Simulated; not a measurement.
Someone proposes this structure and relaxes it. Ge2O4, start arrangement: planar triangle, atoms in the order Ge-O-O-O-Ge-O.

```xyz
6

Ge    -1.5931    -0.9213     0.0000
O      0.0000    -0.9213     0.0000
O      1.5931    -0.9213     0.0000
O      0.7965     0.4646     0.0000
Ge     0.0000     1.8347     0.0000
O     -0.7965     0.4646     0.0000
```
Charge 0, spin multiplicity 1.

Calculation: B3LYP (VWN5)-D3(BJ)/def2-TZVP, restricted as run.

After 10 energy evaluations the energy has fallen by 414.3 kcal/mol and the atoms rearrange to a network that is planar, 6 bonds (2 Ge with 2 neighbours, 4 O with 2 neighbours). Against the start: Newly counted as bonds: O2–O3 (1.59 → 1.43 Å), O3–O4 (1.60 → 1.43 Å). The end point (C2v): first-order saddle, 130i cm⁻¹. The lowest imaginary mode moves mainly O3, O6, O4, O2. The symmetry of the start probably held the run here.
Followed downhill from there, the structure relaxes by a further 5.23 kcal/mol and now the bonds are those of the previous point: three-dimensional, 6 bonds (2 Ge with 2 neighbours, 4 O with 2 neighbours) (now against before: sorted bond angles differing by up to 21°; Ge–O–O–O torsions 80° against 0°). The end point (Cs): minimum.

Final geometry:
```xyz
6

Ge    -1.5459    -0.9761     0.0952
O      0.2213    -1.4888     0.2695
O      1.1367    -0.6573    -0.4677
O      1.4007     0.5509     0.2695
Ge     0.0747     1.8267     0.0952
O     -1.2876     0.7445    -0.3711
```

The multiplicity was held at 1; other spin states were not compared, and one may lie lower. Bonds are judged by distance (1.2 times the sum of covalent radii, 1.32 for bridging hydrogen, 1.5 where pieces are held stiffly; atoms across a flat four-ring of two O, N, S or halogen bridges, and doubly bridged s-block atoms, are not joined).
